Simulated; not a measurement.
Calculated with an electronic-structure code (gas phase, PBE0-D4/def2-TZVP geometries, no zero-point term in ΔE). CBS: MP2 limit from def2 TZ/QZ plus the TZ coupled-cluster correction, frozen cores. This one scheme is used for every species. One conformer a species, not always the lowest.

Consider the β-hydride elimination: `CO[SiH2]BO` → `OB[SiH3]` + `C=O`.

```csv
species,HF/def2-QZVPP energy (Eh)
`CO[SiH2]BO`,-505.47523
`OB[SiH3]`,-391.48508
`C=O`,-113.92312
```

Question: Work out ΔE.

Answer: ΔE = (-391.48508) + (-113.92312) − (-505.47523) = 0.06703 Eh = +42.1 kcal/mol. CCSD(T)/CBS gives +47.7 kcal/mol.

Largest T1 diagnostic among the species: 0.015.

In def2-TZVPP, CCSD(T) changes the Hartree–Fock value by +3.9 kcal/mol (the triples alone add −0.1 kcal/mol) and MP2 changes it by +6.6 kcal/mol. From PBE to PBE0 (25 % exact exchange), in def2-TZVPP and without D4, ΔE moves by +3.5 kcal/mol.

Wall times of runs on species here: PBE0-D4/def2-TZVP vibrational analysis (2 runs), 4 to 57 s each. They ran on 2 threads of Arm Neoverse V1 (where recorded). Some shared hosts; development build.
